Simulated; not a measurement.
Problem. All-electron atom: Cm IV in [Rn] 5f7. All-electron calculation, Dirac Kohn-Sham, PBE, spin-unpolarised, spherical densities, finite nucleus; open shells fill j = l - 1/2 first; Fermi nuclear charge, rms radius 5.8153 fm. Program: a radial shooting solver on a logarithmic mesh with Libxc functionals.

Spin-orbit splittings of the eigenvalues, e(l+1/2) - e(l-1/2), with zeta = 2 splitting/(2l+1) and mean radii in bohr:

| shell | occ. | splitting (eV) | zeta (eV) | <r> j=l-1/2 | <r> j=l+1/2 |
|---|---|---|---|---|---|
| 2p | 6 | 4739 | 3159 | 0.04254 | 0.05333 |
| 3p | 6 | 1104 | 736.1 | 0.1292 | 0.1486 |
| 3d | 10 | 218.5 | 87.39 | 0.1278 | 0.1334 |
| 4p | 6 | 294.0 | 196.0 | 0.2961 | 0.3337 |
| 4d | 10 | 53.28 | 21.31 | 0.3287 | 0.3397 |
| 4f | 14 | 14.39 | 4.110 | 0.3250 | 0.3303 |
| 5p | 6 | 73.14 | 48.76 | 0.6354 | 0.7151 |
| 5d | 10 | 10.92 | 4.367 | 0.7901 | 0.8178 |
| 5f | 7 | 1.412 | 0.4035 | 1.191 | 1.224 |
| 6p | 6 | ? | ? | 1.490 | 1.720 |

Estimate the 6p splitting.

Solution. 12.13 eV (zeta = 8.085 eV).

The run behind this took 0.17 s on one thread (processor not recorded).
